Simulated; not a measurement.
Values are calculated unless marked as measured or tabulated.
Species: the gold ion Au2+. Configuration: [Kr] 4d10 4f14 5s1.5 5p6 5d9 6p0.5 (fractional occupations, a model configuration). Level of theory: Dirac Kohn-Sham, LDA (Slater exchange, Perdew-Wang correlation), spin-unpolarised, spherical densities, point nucleus; open shells fill j = l - 1/2 first (a radial shooting solver on a logarithmic mesh with Libxc functionals).

Normalised radial functions P(r) = r R(r) (large component), r in bohr:

| r | 4f5/2 |
|---|---|
| 0.001368 | 0.0000 |
| 0.001593 | 0.0000 |
| 0.001855 | 0.0000 |
| 0.002159 | 0.0000 |
| 0.002513 | 0.0000 |
| 0.002926 | 0.0000 |
| 0.003434 | 0.0000 |
| 0.003998 | 0.0000 |
| 0.004654 | 0.0000 |
| 0.005418 | 0.0000 |
| 0.006307 | 0.0000 |
| 0.007342 | 0.0001 |
| 0.008548 | 0.0001 |
| 0.01003 | 0.0002 |
| 0.01168 | 0.0003 |
| 0.01359 | 0.0005 |
| 0.01583 | 0.0008 |
| 0.01842 | 0.0014 |
| 0.02145 | 0.0023 |
| 0.02497 | 0.0039 |
| 0.0293 | 0.0067 |
| 0.03411 | 0.0110 |
| 0.03971 | 0.0181 |
| 0.04623 | 0.0292 |
| 0.05382 | 0.0465 |
| 0.06266 | 0.0728 |
| 0.07294 | 0.1116 |
| 0.0856 | 0.1710 |
| 0.09965 | 0.2499 |
| 0.116 | 0.3552 |
| 0.1351 | 0.4892 |
| 0.1572 | 0.6511 |
| 0.183 | 0.8344 |
| 0.2131 | 1.0262 |
| 0.2501 | 1.2155 |
| 0.2911 | 1.3586 |
| 0.3389 | 1.4427 |
| 0.3945 | 1.4526 |
| 0.4593 | 1.3850 |
| 0.5347 | 1.2488 |
| 0.6225 | 1.0628 |
| 0.7305 | 0.8394 |
| 0.8504 | 0.6273 |
| 0.99 | 0.4367 |
| 1.152 | 0.2816 |
| 1.342 | 0.1671 |
| 1.562 | 0.0905 |
| 1.818 | 0.0443 |
| 2.134 | 0.0184 |
| 2.484 | 0.0070 |
| 2.892 | 0.0023 |
| 3.367 | 0.0006 |
| 3.919 | 0.0001 |
| 4.563 | 0.0000 |
| 5.312 | 0.0000 |
| 6.233 | 0.0000 |
| 7.257 | 0.0000 |
| 8.448 | 0.0000 |
| 9.835 | 0.0000 |

4f5/2: eigenvalue -109.72 eV, 0 radial nodes, <r> = 0.494 bohr, 90 % of the charge inside 0.794 bohr.

Run time: the run behind this took 0.2 s of wall time on one thread of Arm Neoverse V2. The host was shared with other jobs.
